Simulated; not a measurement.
Reactions of `N[SiH](N)F`.

Computed with an electronic-structure code on PBE0-D4/def2-TZVP structures; ΔE is electronic, products minus reactants. CCSD(T)/CBS is the MP2 limit (def2-TZVPP, def2-QZVPP) plus CCSD(T) − MP2 in def2-TZVPP, frozen cores. This one scheme is used for every species. DFT in def2-TZVPP. Elements past krypton have def2 core potentials. For Br, Ge, Nb, Se outer-core shells are correlated without core-valence functions, which leaves a few kJ/mol of doubt a bond. Scalar relativity is left out up to krypton. Each species was taken in one conformer, which may not be the lowest.

| reaction | PBE-D4 (kJ/mol) | PBE0-D4 (kJ/mol) | CCSD/CBS(def2) (kJ/mol) |
| --- | --- | --- | --- |
| `N[SiH](N)F` + `[GeH3][Br]` → `N[SiH](F)Br` + `[NH2][GeH3]` | 53 | 57 | 57 |
| `N[SiH](N)F` + CH₃SH → `CS[SiH](N)F` + NH₃ | -5 | 0 | 9 |
| `N[SiH](N)F` + CH₄ → `C[SiH](N)N` + H–F | 160 | 162 | 170 |
| `N[SiH](N)F` + CH₃OH → `CO[SiH](N)N` + H–F | 47 | 47 | 48 |
| `N[SiH](N)F` + H₂S → `N[SiH](F)S` + NH₃ | -4 | 0 | 8 |
| `N[SiH](N)F` → NH₃ + `N[Si]F` | 189 | 209 | 209 |
| `N[SiH](N)F` + `[O]=[Nb]([OH])([OH])[OH]` → `N[SiH](O)F` + `[NH2][Nb](=[O])([OH])[OH]` | 30 | 29 | 24 |
| `N[SiH](N)F` + H₂Se → `N[SiH](F)[SeH]` + NH₃ | 2 | 5 | 11 |
| `N[SiH](N)F` → `NN` + `F[SiH]` | 502 | 524 | 531 |
| `N[SiH](N)F` + `[NH2][GeH2][OH]` → `[NH2][GeH2][O][SiH](N)F` + NH₃ | -69 | -70 | -72 |

Question: Give the CCSD(T)/CBS values in the same order. (An estimate is asked.)

Answer: The calculation gave: 54, 5, 167, 46, 6, 207, 24, 9, 531, -73 kJ/mol.

Largest T1 diagnostic: 0.022, for `[O]=[Nb]([OH])([OH])[OH]`.

Wall times of runs on species here (2 to 13 atoms): PBE0-D4/def2-TZVPP single point (24 runs), 0.15 to 15 s each on 2 to 4 threads, plus one NVIDIA H100 GPU for 2 of the runs; PBE0-D4/def2-TZVP vibrational analysis (20 runs), 1.2 s to 1.9 min each on 2 to 4 threads. They ran on various AMD EPYC, Arm Neoverse and Intel Xeon processors (where recorded). Some hosts and some GPUs were shared, and the program was a development build.
